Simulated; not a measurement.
One start relaxed at several levels (unnamed code in def2-TZVP with def2 ECPs; no orbitals frozen; the program runs unrestricted): OsH4, multiplicity 5.

```xyz
5

Os    -0.0463    -0.0416     0.0301
H     -0.0426     0.0001     1.7019
H      1.7096     0.0091    -0.5815
H     -0.8174     1.4466    -0.6073
H     -0.8033    -1.4142    -0.5432
```
Charge 0, spin multiplicity 5.

CCSD(T) started from a stationary point reached with PBE0/def2-TZVP with def2 ECPs. Bonds are judged by distance (1.2 times the sum of covalent radii, 1.32 for bridging hydrogen, 1.5 where pieces are held stiffly; atoms across a flat four-ring of two O, N, S or halogen bridges, and doubly bridged s-block atoms, are not joined).

The multiplicity alone is fixed; the levels may sit in different spatial states.

| level | first stationary point | lowering from it (kcal/mol) | final structure | point group | Os–H bonds (Å) | lowest mode (cm⁻¹) | rough cost (core-s, shared machine) |
|---|---|---|---|---|---|---|---|
| PBE | minimum | 0.0 | same bonds, four-coordinate with largest angles of 141° and 137° | Cs | 1.654 to 1.687 | 387 | 50 |
| r2SCAN | minimum | 0.0 | same bonds, four-coordinate with largest angles of 142° and 137° | Cs | 1.647 to 1.678 | 417 | 70 |
| B3LYP (VWN5) | minimum | 0.0 | same bonds, four-coordinate with largest angles of 142° and 139° | Cs | 1.654 to 1.688 | 304 | 60 |
| PBE0 | minimum | 0.0 | same bonds, four-coordinate with largest angles of 142° and 137° | Cs | 1.642 to 1.679 | 393 | 60 |
| CCSD(T) | minimum | 0.0 | ___ | Cs | ___ | ___ | 1000 (from a pre-relaxed start) |

Estimate the withheld CCSD(T) entries.


- CCSD(T), final structure: same bonds, four-coordinate with largest angles of 143° and 139°
- CCSD(T), Os–H bonds (Å): 1.645 to 1.678
- CCSD(T), lowest mode (cm⁻¹): 375

Spin–orbit coupling is left out, which matters for heavy atoms.
PBE: At this level the state lies 52.1 kcal/mol above the end found at multiplicity 1.
PBE, r2SCAN, B3LYP (VWN5), PBE0: At the end point <S²> = 6.01.
r2SCAN: At this level the state lies 43.7 kcal/mol above the end found at multiplicity 1.
B3LYP (VWN5): At this level the state lies 50.9 kcal/mol above the end found at multiplicity 1.
PBE0: At this level the state lies 45.3 kcal/mol above the end found at multiplicity 1.
CCSD(T): At this level the state lies 42.3 kcal/mol above the end found at multiplicity 1.
CCSD(T): At the end point <S²> of the reference = 6.05.
CCSD(T): Frozen orbitals beyond the core potentials: 0.
